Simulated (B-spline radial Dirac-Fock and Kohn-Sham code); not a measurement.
## X-ray scattering factor of Cm⁶⁹⁺

System: curium as Cm⁶⁹⁺, 1s2 2s2 2p6 3s2 3p6 3d9.

The run's input, task.json:

```json
{"items": [{
  "Z": 96,
  "q": 69,
  "cfg": [[1, 0, 2], [2, 0, 2], [2, 1, 6], [3, 0, 2], [3, 1, 6], [3, 2, 9]],
  "A": 247,
  "rrms": 5.8153,
  "do": ["scatter"],
  "s": [0.0, 0.05, 0.06, 0.08, 0.1, 0.13, 0.17, 0.21, 0.26, 0.34, 0.42, 0.54, 0.68, 0.86, 1.09, 1.38, 1.74, 2.21, 2.79, 3.53, 4.47, 5.66, 7.17],
  "pz": [0, 0.1, 0.2, 0.3, 0.4, 0.5, 0.6, 0.8, 1.0, 1.2, 1.4, 1.6, 1.8, 2.0, 2.5, 3.0, 4.0, 5.0, 7.0, 10.0, 15.0, 20.0, 30.0, 40.0, 60.0, 100.0],
  "hv_scatter": [1000, 5000, 8047.8, 10000, 17479.3, 30000, 100000, 500000]
}]}
```

Command: `python xray_run.py task.json out`

The computed values come from a radial B-spline solver: Dirac-Fock orbitals of the configuration average with a finite nucleus. f₀ is the Fourier transform of the spherical electron density, S the Waller-Hartree incoherent function, and s = sin θ/λ.

```
s (Å⁻¹)      f₀       S
      0  27.000   0.000
   0.05  26.993   0.006
   0.06  26.990   0.008
   0.08  26.983   0.015
    0.1  26.973   0.023
   0.13  26.955   0.039
   0.17  26.922   0.067
   0.21  26.882   0.102
   0.26  26.819   0.156
   0.34  26.691   0.265
   0.42  26.531   0.402
   0.54  26.230   0.658
   0.68  25.793   1.028
   0.86  25.105   1.605
   1.09  24.044   2.482
   1.38  22.477   3.754
   1.74  20.299   5.475
   2.21  17.330   7.757
   2.79  13.896  10.365
   3.53  10.394  13.161
   4.47   7.557  15.914
   5.66   5.781  18.478
   7.17   4.684  20.770
```

f₀ starts at the number of electrons, 27, and has fallen to half at s ≈ 2.87 Å⁻¹. The sum of ⟨r²⟩ over the electrons is 0.3653 bohr².
